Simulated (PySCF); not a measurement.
O3S, triplet, at a GFN2-xTB geometry (a higher spin typed on purpose: for a closed-shell molecule this is an excited state); HF/6-31G, IEF-PCM(toluene) in PySCF.

Here is a job for PySCF.
```python
from pyscf import gto, scf, solvent

mol = gto.M(
    atom='''
O    -0.64972614   -1.25153793   -0.21775270
S    -0.01021287   -0.00142809    0.28134405
O    -0.74901694    1.19633970   -0.20893163
O     1.41916882    0.05805441   -0.13600378
''',
    basis='6-31g',
    spin=2,
    verbose=4,
)

mf = scf.UHF(mol)
mf = mf.PCM()
mf.with_solvent.method = 'IEF-PCM'
mf.with_solvent.eps = 2.3741
mf.kernel()
```

The log (banner, timings and long lists left out):

```
PySCF version 2.14.0

[INPUT] verbose = 4
[INPUT] num. atoms = 4
[INPUT] num. electrons = 40
[INPUT] charge = 0
[INPUT] spin (= nelec alpha-beta = 2S) = 2
[INPUT] symmetry False subgroup None
[INPUT] Mole.unit = angstrom
[INPUT] Symbol           X                Y                Z      unit          X                Y                Z       unit  Magmom
[INPUT]  1 O     -0.649726140000  -1.251537930000  -0.217752700000 AA   -1.227804460571  -2.365063922205  -0.411492965885 Bohr   0.0
[INPUT]  2 S     -0.010212870000  -0.001428090000   0.281344050000 AA   -0.019299527246  -0.002698698981   0.531663201276 Bohr   0.0
[INPUT]  3 O     -0.749016940000   1.196339700000  -0.208931630000 AA   -1.415436879260   2.260754384944  -0.394823559459 Bohr   0.0
[INPUT]  4 O      1.419168820000   0.058054410000  -0.136003780000 AA    2.681840394322   0.109706935223  -0.257009896106 Bohr   0.0

nuclear repulsion = 177.827343568085
number of shells = 22
number of NR pGTOs = 112
number of NR cGTOs = 40
basis = 6-31g
ecp = {}

******** <class 'pyscf.solvent._attach_solvent.PCMUHF'> ********
method = PCMUHF
initial guess = minao
damping factor = 0
level_shift factor = 0
DIIS = <class 'pyscf.scf.diis.CDIIS'>
diis_start_cycle = 1
diis_space = 8
diis_damp = 0
SCF conv_tol = 1e-09
SCF conv_tol_grad = None
SCF max_cycles = 50
direct_scf = True
direct_scf_tol = 1e-13
number electrons alpha = 21  beta = 19
******** <class 'pyscf.solvent.pcm.PCM'> (In testing) ********

WARN: PCM is an experimental feature. It is still in testing.
Features and APIs may be changed in the future.

lebedev_order = 29 (302 grids per sphere)
eps = 2.3741
frozen = False
Set gradient conv threshold to 3.16228e-05
PCM E_diel = -0.000104614603775263
Solvent Energy = -0.000104614603775263
init E= -622.846102013766

PCM E_diel = -0.0132547831770153
Solvent Energy = -0.0132547831770153
cycle= 1 E= -621.374152697513  delta_E= 1.47  |g|= 0.494  |ddm|= 2.13
PCM E_diel = -0.00426919071135602
Solvent Energy = -0.00426919071135602
cycle= 2 E= -621.503750546569  delta_E= -0.13  |g|= 0.264  |ddm|= 1.01
PCM E_diel = -0.00646723289128991
Solvent Energy = -0.00646723289128991
cycle= 3 E= -621.534782547678  delta_E= -0.031  |g|= 0.0573  |ddm|= 0.293
PCM E_diel = -0.00633564467852719
Solvent Energy = -0.00633564467852719
cycle= 4 E= -621.538301031562  delta_E= -0.00352  |g|= 0.0256  |ddm|= 0.104
PCM E_diel = -0.00622835849191592
Solvent Energy = -0.00622835849191592
cycle= 5 E= -621.539307480832  delta_E= -0.00101  |g|= 0.00604  |ddm|= 0.0818
PCM E_diel = -0.00617877090624474
Solvent Energy = -0.00617877090624474
cycle= 6 E= -621.539363360142  delta_E= -5.59e-05  |g|= 0.00165  |ddm|= 0.0193
PCM E_diel = -0.00615937248936222
Solvent Energy = -0.00615937248936222
cycle= 7 E= -621.539369157425  delta_E= -5.8e-06  |g|= 0.000694  |ddm|= 0.0048
PCM E_diel = -0.00615089019246633
Solvent Energy = -0.00615089019246633
cycle= 8 E= -621.539370541534  delta_E= -1.38e-06  |g|= 0.000312  |ddm|= 0.00275
PCM E_diel = -0.00614950234556822
Solvent Energy = -0.00614950234556822
cycle= 9 E= -621.53937066001  delta_E= -1.18e-07  |g|= 0.000173  |ddm|= 0.000577
PCM E_diel = -0.00614833377548921
Solvent Energy = -0.00614833377548921
cycle= 10 E= -621.539370748885  delta_E= -8.89e-08  |g|= 0.000126  |ddm|= 0.000608
PCM E_diel = -0.00614829140458953
Solvent Energy = -0.00614829140458953
cycle= 11 E= -621.539370787285  delta_E= -3.84e-08  |g|= 0.000148  |ddm|= 0.000201
PCM E_diel = -0.0061481175099713
Solvent Energy = -0.0061481175099713
cycle= 12 E= -621.539370689439  delta_E= 9.78e-08  |g|= 4.92e-05  |ddm|= 0.000769
PCM E_diel = -0.00614814557849801
Solvent Energy = -0.00614814557849801
cycle= 13 E= -621.539370685452  delta_E= 3.99e-09  |g|= 2.12e-05  |ddm|= 0.000243
PCM E_diel = -0.00614814360164613
Solvent Energy = -0.00614814360164613
cycle= 14 E= -621.539370686148  delta_E= -6.96e-10  |g|= 7.74e-06  |ddm|= 7.56e-05
PCM E_diel = -0.00614816699096902
Solvent Energy = -0.00614816699096902
Extra cycle  E= -621.539370686282  delta_E= -1.34e-10  |g|= 6.3e-06  |ddm|= 1.63e-05
converged SCF energy = -621.539370686282  <S^2> = 2.0974736  2S+1 = 3.0642935
```
